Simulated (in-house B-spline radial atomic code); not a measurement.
Ionisation energies along the 78-electron series, configuration [Xe] 4f14 5d10, as differences of self-consistent energies. NIST's values go from ground level to ground level; the uncertainty of those that are theory runs from under 0.1 % in few-electron ions to several per cent in heavy many-electron ones. Computed with a radial B-spline atomic code at the basis-set limit: non-relativistic Hartree-Fock, average of the configuration, point nuclei.

For ions that NIST doesn't list, the configuration is carried over from the isoelectronic series.

This level leaves out relativity, spin-orbit splitting included, which matters for heavy ions.

| ion | configuration after | ionisation energy (eV) | IE/(q+1)² (eV) | -ε less Coulomb ΔSCF (eV) | tabulated value (eV) | tabulated kind | computed minus tabulated (eV) |
| --- | --- | --- | --- | --- | --- | --- | --- |
| Fm22+ | [Xe] 4f14 5d9 | 626.5 | 1.1844 | 1.0921 | 616 | tabulated theory | 10.5 |
| Md23+ | [Xe] 4f14 5d9 | 668.8 | 1.1612 | 1.0907 | 659 | tabulated theory | 9.8 |
| No24+ | [Xe] 4f14 5d9 | ? | ? | ? | ? | tabulated theory | ? |
| Lr25+ | [Xe] 4f14 5d9 | ? | ? | ? | ? | tabulated theory | ? |
| Rf26+ | [Xe] 4f14 5d9 | 802.6 | 1.101 | 1.0881 | 791 | tabulated theory | 11.6 |
| Db27+ | [Xe] 4f14 5d9 | 849.5 | 1.0836 | 1.0877 | 838 | tabulated theory | 11.5 |
| Sg28+ | [Xe] 4f14 5d9 | 897.5 | 1.0672 | 1.0875 | 885 | tabulated theory | 12.5 |
| Bh29+ | [Xe] 4f14 5d9 | 946.7 | 1.0519 | 1.0875 | 934 | tabulated theory | 12.7 |
| Hs30+ | [Xe] 4f14 5d9 | 997.0 | 1.0374 | 1.0876 | 984 | tabulated theory | 13.0 |
| Mt31+ | [Xe] 4f14 5d9 | 1048.4 | 1.0238 | 1.0879 | 1035 | tabulated theory | 13.4 |
| Ds32+ | [Xe] 4f14 5d9 | 1100.9 | 1.0109 | 1.0882 | 1087 | tabulated theory | 13.9 |
| Rg33+ | [Xe] 4f14 5d9 | 1154.6 | 0.99875 | 1.0887 | - | - | - |
| Cn34+ | [Xe] 4f14 5d9 | 1209.3 | 0.98722 | 1.0893 | - | - | - |
| Fl36+ | [Xe] 4f14 5d9 | 1322.3 | 0.96586 | 1.0907 | - | - | - |
| Mc37+ | [Xe] 4f14 5d9 | 1380.4 | 0.95596 | 1.0914 | - | - | - |
| Lv38+ | [Xe] 4f14 5d9 | 1439.7 | 0.94653 | 1.0923 | - | - | - |
| Ts39+ | [Xe] 4f14 5d9 | ? | ? | ? | - | - | - |
| Og40+ | [Xe] 4f14 5d9 | 1561.5 | 0.92893 | 1.0941 | - | - | - |

(1) Fill in the row of No24+.

(2) Fill in the row of Lr25+.

(3) Fill in the row of Ts39+.

Results:

(1) ionisation energy (eV): 712.3; IE/(q+1)² (eV): 1.1397; -ε less Coulomb ΔSCF (eV): 1.0896; tabulated value (eV): 701; computed minus tabulated (eV): 11.3.

(2) ionisation energy (eV): 756.9; IE/(q+1)² (eV): 1.1197; -ε less Coulomb ΔSCF (eV): 1.0887; tabulated value (eV): 745; computed minus tabulated (eV): 11.9.

(3) ionisation energy (eV): 1500.0; IE/(q+1)² (eV): 0.93753; -ε less Coulomb ΔSCF (eV): 1.0932.

Time and hardware: 36 timed runs behind this took 0.06 to 0.24 s of wall time each (median 0.1 s), on one thread (processor not recorded).
